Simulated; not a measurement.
Ionisation ladder of curium, from Cm68+ to Cm95+ (ions without a valid solution omitted). Each ion is in the ground configuration listed by NIST, and IE = E(next ion) - E(this ion), with E = 0 for the bare nucleus. Calculated with a radial shooting solver on a logarithmic mesh with Libxc functionals: scalar-relativistic Kohn-Sham, SCAN, spin-polarised, spherical densities, finite nucleus; open shells are filled with parallel spins first (spin-orbit coupling, left out, can overturn this in heavy ions); meta-GGA in the generalised Kohn-Sham scheme; Fermi nuclear charge, rms radius 5.8153 fm.

species  configuration  IE, Delta-SCF (eV)  -e(HOMO) (eV)     HOMO  IE, NIST (eV)    kind  error (eV)
Cm68+        [Ar] 3d10              8377.4         8295.3       3d           8270  theory      +107.4
Cm69+         [Ar] 3d9              8554.2         8471.7  3d down           8440  theory      +114.2
Cm70+         [Ar] 3d8              8731.2         8648.6  3d down           8620  theory      +111.2
Cm71+         [Ar] 3d7              8908.2         8825.6  3d down           8820  theory       +88.2
Cm72+         [Ar] 3d6              9085.0         9002.5  3d down           9000  theory       +85.0
Cm73+         [Ar] 3d5              9330.5         9244.1    3d up           9180  theory      +150.5
Cm74+         [Ar] 3d4              9515.5         9428.8    3d up           9630  theory      -114.5
Cm75+         [Ar] 3d3              9700.6         9613.8    3d up           9820  theory      -119.4
Cm76+         [Ar] 3d2              9885.7         9798.9    3d up          10020  theory      -134.3
Cm77+         [Ar] 3d1             10070.5         9983.8    3d up          10220  theory      -149.5
Cm78+             [Ar]             11097.4        11024.4       3p          10760  theory      +337.4
Cm79+     [Ne] 3s2 3p5             11260.0        11187.9  3p down          10920  theory      +340.0
Cm80+     [Ne] 3s2 3p4             11418.4        11348.3  3p down          11100  theory      +318.4
Cm83+     [Ne] 3s2 3p1             11972.7        11899.7    3p up          12950  theory      -977.3
Cm86+             [Ne]               29007          28802       2p          27740  theory     +1267.0
Cm87+     [He] 2s2 2p5               29449          29246  2p down          28180  theory     +1269.4
Cm88+     [He] 2s2 2p4               29877          29681  2p down          28700  theory     +1177.2
Cm89+     [He] 2s2 2p3               30507          30293    2p up          29100  theory     +1406.7
Cm92+         [He] 2s2               36111          35959       2s          36000  theory      +111.4
Cm93+         [He] 2s1               36596          36438    2s up          36493  theory      +103.0
Cm94+             [He]              144024         143351       1s         143311  theory      +713.1
Cm95+              1s1              146086         145407    1s up         145740  theory      +345.9

Reference values: NIST Atomic Spectra Database (exp. = measured, semi-emp. = semi-empirical, theory = theoretical value adopted there). Errors are taken from the NIST values before rounding. The ionisation energy per charge of the ion left behind rises most, in proportion, at Cm94+ ([He]), from 389.32 to 1516.0 eV. Open shells are spherical and high-spin; term and fine-structure splittings are not resolved. Spin-orbit splitting is averaged out at the scalar-relativistic level.

Run times: 25 timed runs behind this took 0.05 to 0.53 s of wall time each (median 0.12 s), on one thread (processor not recorded).
